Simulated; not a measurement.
Values are calculated unless marked as measured or tabulated.
The thallium ion Tl3+, 78 electrons, occupied as [Xe] 4f14 5d9.75 6s0.25 (fractional occupations, a model configuration). Code: a radial shooting solver on a logarithmic mesh with Libxc functionals. Model: Dirac Kohn-Sham, LDA (Slater exchange, VWN5 correlation), spin-unpolarised, spherical densities, point nucleus; open shells fill j = l - 1/2 first.

Radial electron density D(r) = 4 pi r^2 rho(r):

```
   r/bohr * D(r) (the largest magnitude, 152, reaches the edge; | marks zero)
 0.003269 |                   *
 0.004431 |                           *
 0.006005 |                                  *
 0.008073 |                                        *
  0.01094 |                                          *
  0.01483 |                                        *
   0.0201 |                                     *
  0.02724 |                                       *
  0.03662 |                                                *
  0.04963 |                                                      *
  0.06726 |                                                *
  0.09115 |                                          *
   0.1235 |                                                 *
   0.1661 |                                               *
   0.2251 |                              *
   0.3051 |                               *
   0.4135 |                               *
   0.5603 |                *
   0.7594 |         *
    1.021 |       *
    1.384 |   *
    1.875 |*
    2.542 *
    3.445 *
    4.631 *
```

D(r) has 4 maxima, at r = 0.0109, 0.0504, 0.139, 0.361 bohr, and minima at 0.0216, 0.0897, 0.256 bohr, inside which lie 2.03, 11.06, 30.10 electrons.

The calculation behind this needed 0.26 s of wall time on one thread of Arm Neoverse N1. The host was shared with other jobs.
